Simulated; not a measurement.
Someone proposes this structure and relaxes it. AlHCl, start shape: linear.

```xyz
3

Al     0.0000     0.0000     0.2363
H      0.0000     0.0000     1.7543
Cl     0.0000     0.0000    -1.9907
```
Charge 0, spin multiplicity 2.

Calculation: frozen-core MP2/def2-TZVP, unrestricted.

After 9 energy evaluations the energy has fallen by 34.4 kcal/mol and the intended bonds are there, in a shape that is bent, 116°. The end point (Cs): minimum.

Final distances Al1–H2 1.588 Å, Al1–Cl3 2.116 Å; angles at Al1 116°.

At the end point <S²> of the reference = 0.76. The run left the line of its start without a push: numerical noise or an electronic solution of lower symmetry bent it. Bonds are judged by distance (1.2 times the sum of covalent radii, 1.32 for bridging hydrogen, 1.5 where pieces are held stiffly; atoms across a flat four-ring of two O, N, S or halogen bridges, and doubly bridged s-block atoms, are not joined).
